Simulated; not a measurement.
Gas-phase electronic energies from the program, PBE0-D4/def2-TZVP geometries. CCSD(T)/CBS is the MP2 limit (def2-TZVPP, def2-QZVPP) plus CCSD(T) − MP2 in def2-TZVPP, frozen cores. Functionals use def2-TZVPP. For Br outer-core shells are correlated without core-valence functions, which leaves a few kJ/mol of doubt a bond. Scalar relativity is left out up to krypton. One conformer a species, not always the lowest.

Consider the ligand exchange at the Si–Br bond: `C=N[SiH2]Br` + silanol → `C=N[SiH2]O[SiH3]` + HBr.

```tsv
level	ΔE (eV)
BLYP-D4	-0.32
r2SCAN0-D4	-0.26
r2SCANh	-0.25
CCSD/def2-SVP	-0.37
HF/def2-TZVPP	-0.36
CCSD/def2-TZVPP	-0.33
CCSD(T)/def2-TZVPP	-0.31
HF/def2-QZVPP	-0.39
```

Problem. What does CCSD(T)/CBS give? (An estimate is asked.)

Solution. The calculation gave: -0.26 eV. The listed levels differ from it by -0.06, 0.00, 0.01, -0.11, -0.10, -0.07, -0.05, -0.13 eV.

Largest T1 diagnostic among the species: 0.013.

In def2-TZVPP, CCSD(T) changes the Hartree–Fock value by +0.05 eV (the triples alone add +0.02 eV) and MP2 changes it by +0.11 eV. Leaving LDA and LC-ωPBE aside and taking each functional with its dispersion term where it has one, the values, not all of them listed here, spread over 0.20 eV, from CAM-B3LYP-D4 to PBE-D4. LDA lies −0.09 eV from PBE without D4. The D4 term adds −0.04 eV with B3LYP and −0.03 eV with PBE0; it sums over pairs of atoms, weighted by their polarisabilities, and B3LYP, whose exchange is more repulsive, gets the larger term.

B3LYP here is the variant with VWN-RPA as its local correlation; programs differ in this.

CCSD(T)/CBS has its own doubt, a few kJ/mol and more with outer-core shells, so smaller differences from it don't rank the levels.

Wall times of runs on species here (2 to 12 atoms): BLYP-D4/def2-TZVPP single point (4 runs), 0.44 to 1.4 s each on 2 to 4 threads; CAM-B3LYP-D4/def2-TZVPP single point (4 runs), 0.53 to 2.4 s each on 2 to 4 threads; CCSD(T)/def2-QZVPP single point, 6.5 s on 2 threads; PBE0-D4/def2-TZVP vibrational analysis (4 runs), 3.5 s to 1.8 min each on 2 to 4 threads. They ran on AMD EPYC 7R13 or Arm Neoverse V2 (where recorded). Some hosts were shared, so the times are rough. The program was a development build.
